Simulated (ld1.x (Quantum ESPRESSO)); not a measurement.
## Building the ultrasoft potential for chlorine (Cl) (PBE, scalar-relativistic).

chlorine, ultrasoft, made with ld1.x (Quantum ESPRESSO) 7.5 (PBE, scalar-relativistic). Core [Ne], reference 3s2 3p5. Waves: 3s (bound): rcut 1.45, rcutus 1.55 bohr; 3s channel at 0.15 Ry: rcut 1.45, rcutus 1.55 bohr; 3p (bound): rcut 0.80, rcutus 0.95 bohr; 3p channel at 0.8 Ry: rcut 0.80, rcutus 0.95 bohr. Local part: all-electron potential smoothed inside 0.80 bohr (lloc = -1). Core correction: Bessel-smoothed model core inside 0.90 bohr. Augmentation charge: PSQ, inside the norm-conserving radii.

All-electron outer shells of the reference configuration (PBE, scalar-relativistic, ld1.x):

```tsv
shell	level (eV)	outermost node (bohr)	outermost maximum (bohr)
2s	-252.70	0.12	0.36
2p	-191.63	–	0.30
3s	-20.69	0.55	1.29
3p	-8.59	0.53	1.43
```

Q: Is a potential produced?

A: No. ld1.x (Quantum ESPRESSO) 7.5 stopped with "run_pseudo: Errors in PS-KS equation": the pseudo-atom solver did not find the valence states with the expected number of nodes, which is the usual sign of a ghost state. Before that it printed "Warning: n=2, l=1 expected 0 nodes, found 1".

Cost: the run behind this lasted 0.39 s of wall time on one thread (processor not recorded).
